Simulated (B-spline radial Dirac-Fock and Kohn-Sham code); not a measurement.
## Internal conversion coefficients of At at 20.1 keV

Z = 85 (astatine), transition energy 20.1 keV. Level of theory: a Dirac-Hartree-Slater potential of the neutral atom with a Latter tail (no hole, which puts coefficients of high multipoles low close above an edge), finite nucleus with surface currents; a B-spline atomic structure program. The K shell is not open to conversion at this energy. Subshells that would emit electrons below 1 keV are left out.

Input of the calculation (task.json; shells as n, l, electrons):

```json
{"items": [{
  "Z": 85,
  "q": 0,
  "cfg": [[1, 0, 2], [2, 0, 2], [2, 1, 6], [3, 0, 2], [3, 1, 6], [3, 2, 10], [4, 0, 2], [4, 1, 6], [4, 2, 10], [4, 3, 14], [5, 0, 2], [5, 1, 6], [5, 2, 10], [6, 0, 2], [6, 1, 5]],
  "A": 210,
  "rrms": 5.5391,
  "do": "conversion",
  "gamma": [20.1],
  "edges": {"L1": 17493.0, "L2": 16785.0, "L3": 14214.0, "M1": 4317.0, "M2": 4008.0, "M3": 3426.0, "M4": 2909.0, "M5": 2787.0, "N1": 1042.0, "N2": 886.0, "N3": 740.0, "N4": 533.0, "N5": 507.0, "N6": 210.0, "N7": 210.0, "O1": 195.0, "O2": 148.0, "O3": 115.0}
}]}
```

Command: `python xray2_run.py task.json out`

| subshell | electron energy (keV) | E2 | E4 | M1 | M4 | M5 |
| --- | --- | --- | --- | --- | --- | --- |
| L1 | 2.61 | 173 | 25400 | 181 | 6.53e+06 | 2.55e+07 |
| L2 | 3.32 | 6500 | 1.35e+07 | 20.0 | 80200 | 369000 |
| L3 | 5.89 | 7230 | 2.23e+07 | 1.64 | 7.18e+08 | 2.00e+10 |
| M1 | 15.78 | 39.7 | 98900 | 42.6 | 1.43e+07 | 4.52e+08 |
| M2 | 16.09 | 1650 | 1.65e+07 | 5.09 | 527000 | 1.63e+07 |
| M3 | 16.67 | 1920 | 1.59e+07 | 0.412 | 3.76e+08 | 2.60e+10 |
| M4 | 17.19 | 29.4 | 3.03e+07 | 0.0575 | 3.93e+06 | 3.10e+08 |
| M5 | 17.31 | 23.5 | 3.70e+07 | 0.0310 | 1.08e+08 | 2.58e+10 |
| total |  | 18700 | 1.72e+08 | 267 | 1.41e+09 | 9.38e+10 |

**Question.** For a pure M1 transition, what fraction of decays emits a photon?

**Answer.** 1/(1 + α) = 0.00373 with the total α = 267; the total includes the outer subshells that are not listed.
